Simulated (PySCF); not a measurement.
BeO, SMILES [Be]=[O]. Heavy atoms are numbered as in [Be:1]=[O:2].

Coordinates come from a B3LYP-D3(BJ)/def2-TZVPD optimisation.

Level of theory: ωB97X/def2-TZVPD (PySCF).

Mulliken values depend strongly on the basis, most of all with diffuse functions as here. ESP charges are fitted to the potential on shells at 1.4 to 2.0 van der Waals radii. Atomic charges (e), one atom of each kind:

```tsv
atom	ESP fit	meta-Löwdin	Mulliken	IAO
Be1	1.07	1.45	-0.04	1.74
O2	-1.07	-1.45	0.04	-1.74
```
